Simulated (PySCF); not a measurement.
Po: ionisation energy

Po [Xe] 4f14 5d10 6s2 6p4 (3P) → Po⁺ [Xe] 4f14 5d10 6s2 6p3 (4S), as a difference of total energies. Calculation: PySCF 2.14, in aug-cc-pwCVTZ-DK3 with one added diffuse shell each of s, d, f type (12s10p9d6f1g, 138 functions); scalar relativity by spin-free X2C-1e. The calculations carry no spin-orbit coupling.

```json
{"method": "UHF", "ionisation energy (eV)": "7.280"}
{"method": "TPSSh", "ionisation energy (eV)": "8.297"}
{"method": "revPBE", "ionisation energy (eV)": "8.231"}
```

Spin-orbit coupling is strong in these open shells (close to jj coupling). The scalar numbers leave it out and a first-order estimate fails, so it can dominate the gap to the real levels.

For comparison: 8.418 eV (measured; NIST Atomic Spectra Database, ionization energies).
